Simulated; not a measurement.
Values are calculated unless marked as measured or tabulated.
Species: Bi II. Configuration: [Hg] 6p2.

Code: a radial shooting solver on a logarithmic mesh with Libxc functionals. Model: non-relativistic Kohn-Sham, exchange-only B88, spin-polarised, spherical densities, point nucleus; open shells are filled with parallel spins first (spin-orbit coupling, left out, can overturn this in heavy ions); relativity is left out, which matters for an element this heavy.

Energy parts (hartree):
part                   energy
total             -20095.4051
kinetic            20095.4051
electron-nucleus  -47789.2511
Hartree             7964.4667
exchange            -366.0259

Orbitals (lengths in bohr, moments of r in powers of bohr; r(max) is where P^2 peaks):
orbital	occ.	eigenvalue (hartree)	r(max)	<1/r>	<r^2>	<r^4>
1s up	1	-2978.036	0.01210	82.45	0.0004441	4.969e-07
1s down	1	-2978.035	0.01210	82.45	0.0004441	4.969e-07
2s up	1	-503.5001	0.06568	19.45	0.006880	0.00007923
2s down	1	-503.4999	0.06568	19.45	0.006880	0.00007923
2p up	3	-485.1407	0.05090	19.49	0.005067	0.00004944
2p down	3	-485.1401	0.05090	19.49	0.005067	0.00004944
3s up	1	-120.9204	0.1789	7.577	0.04222	0.002646
3s down	1	-120.9199	0.1789	7.577	0.04222	0.002646
3p up	3	-112.1550	0.1680	7.535	0.03875	0.002324
3p down	3	-112.1544	0.1680	7.535	0.03875	0.002324
3d up	5	-95.78478	0.1316	7.474	0.02966	0.001525
3d down	5	-95.78424	0.1316	7.474	0.02966	0.001525
4s up	1	-27.34950	0.3960	3.348	0.1984	0.05631
4s down	1	-27.34850	0.3960	3.348	0.1984	0.05631
4p up	3	-23.48118	0.3942	3.264	0.2020	0.05976
4p down	3	-23.48009	0.3942	3.264	0.2020	0.05975
4d up	5	-16.32910	0.3847	3.092	0.2083	0.06769
4d down	5	-16.32796	0.3847	3.093	0.2083	0.06768
4f up	7	-6.61077	0.3375	2.790	0.2217	0.09332
4f down	7	-6.60952	0.3375	2.790	0.2217	0.09329
5s up	1	-4.85575	0.8559	1.444	0.9582	1.318
5s down	1	-4.85284	0.8560	1.444	0.9575	1.314
5p up	3	-3.53613	0.8977	1.339	1.103	1.797
5p down	3	-3.53275	0.8978	1.340	1.100	1.784
5d up	5	-1.38334	1.026	1.076	1.709	4.869
5d down	5	-1.37427	1.026	1.082	1.680	4.645
6s up	1	-0.67586	2.107	0.5245	6.496	63.30
6s down	1	-0.61449	2.071	0.5336	6.380	62.07
6p up	2	-0.41801	2.471	0.4327	9.449	139.0
6p down	0	-0.35110	2.437	0.4324	9.753	154.5

The highest occupied level is 6p up at -11.375 eV. The spin density at the nucleus is -1.803 e/bohr^3 (1s -0.070, 2s 0.014, 3s 0.022, 4s -0.008, 5s 0.005, 6s -1.766). The electron density at the nucleus is 4.112e+05 e/bohr^3. Summed over all electrons, <r^2> = 64.70 bohr^2, which gives a Langevin (diamagnetic) susceptibility term of -51.2 x 10^-6 cm^3/mol. The density falls to 0.001 e/bohr^3 at r = 4.49 bohr. For comparison, the ionisation energy in NIST's Atomic Spectra Database is 16.703 eV (measured). In exact Kohn-Sham theory the highest level is minus the ionisation energy, but local and semilocal functionals leave it too shallow, through self-interaction and a potential that decays too fast; potentials with the right tail come closer. Spin moment in Bohr magnetons: 2.

The run behind this took 0.33 s on one thread (processor not recorded).
